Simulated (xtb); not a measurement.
Zn(Et)2 (C₄H₁₀Zn), SMILES [CH2]([Zn][CH2]C)C. All values are semi-empirical tight-binding results from xtb (GFN2-xTB unless named), good for trends rather than for accurate numbers. The structure is a stationary point at GFN2-xTB. The isomer is the one that the SMILES or the coordinates give; other isomers of the formula were not compared. Other conformers were not sampled.

For metal compounds this method's bond lengths and energies can be far off.

- point group as xtb finds it = C2
- orbital gap = 4.02 eV
- zero-point energy = 79.0 kcal/mol
- G − E(el) at 298.15 K (modified RRHO) = 57.6 kcal/mol
